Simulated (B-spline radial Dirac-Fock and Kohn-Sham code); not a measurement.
Photoemission from Lr at 7240 eV, detector at θ = 54.7°, φ = 180°

System: the Lr atom, [Rn] 5f14 7s2 7p1. Level of theory: Dirac-Hartree-Slater photoionisation with a Latter tail; cross sections with all multipoles, angular parameters from the dipole term and its interference with E2; a radial finite-basis atomic code. Thresholds are orbital energies of the model. For linearly polarised light dσ/dΩ = σ/(4π) [1 + β P₂(cos θ) + (δ + γ cos²θ) sin θ cos φ], with θ from the polarisation vector and φ the angle between the beam and the projection of the electron momentum on the plane normal to the polarisation. The dipole factor is 1 + βP₂ and the non-dipole term is the rest of the bracket. Open shells are filled statistically over j.

```
subshell  threshold (eV)   σ (kb)     β      γ       δ  dipole factor  non-dipole term  dσ/dΩ (kb/sr)
   3p3/2          5851.1     36.3  1.12   0.25   0.047          1.001           -0.105           2.59
   3d3/2          5188.4     50.0  0.98  -0.30   0.048          1.001           +0.043           4.15
   3d5/2          4880.1     64.5  1.15  -0.14   0.048          1.001           -0.002           5.13
      4s          2155.6     3.27  1.58   0.65  -0.009          1.001           -0.171          0.216
   4p1/2          1957.1     4.33  1.65   0.12  -0.021          1.001           -0.016          0.340
   4p3/2          1504.0     10.3  1.63  -0.06   0.010          1.001           +0.008          0.828
   4d3/2          1188.5     9.88  1.40   0.30   0.079          1.001           -0.147          0.671
   4d5/2          1109.0     12.8  1.36   0.46   0.068          1.001           -0.182          0.835
   4f5/2           691.9     3.77  1.02   1.12   0.243          1.001           -0.505          0.149
   4f7/2           669.3     4.53  0.97   1.17   0.247          1.001           -0.520          0.173
      5s           511.3     1.01  1.62   0.42  -0.010          1.001           -0.106         0.0718
   5p1/2           426.6     1.25  1.71   0.04  -0.020          1.002           +0.006          0.100
   5p3/2           305.5     2.73  1.69  -0.04   0.013          1.001           +0.001          0.218
   5d3/2           180.6     2.16  1.46   0.41   0.076          1.001           -0.174          0.142
   5d5/2           162.7     2.75  1.38   0.56   0.067          1.001           -0.207          0.174
   5f5/2           22.64    0.523  1.02   1.15   0.233          1.001           -0.505         0.0206
   5f7/2           19.74    0.610  0.97   1.19   0.238          1.001           -0.520         0.0233
      6s           78.62    0.213  1.63   0.37  -0.010          1.001           -0.092         0.0154
   6p1/2           52.18    0.223  1.73   0.03  -0.020          1.002           +0.009         0.0179
   6p3/2           32.44    0.409  1.70  -0.04   0.013          1.001           -0.001         0.0326
      7s            8.00   0.0219  1.63   0.36  -0.010          1.001           -0.090        0.00159
   7p1/2            4.03  0.00214  1.73   0.03  -0.019          1.002           +0.009       0.000172
   7p3/2            3.03  0.00295  1.70  -0.04   0.014          1.001           -0.001       0.000235
```

Values without a named source are computed, but for edge energies of neutral atoms, which are taken from tables.
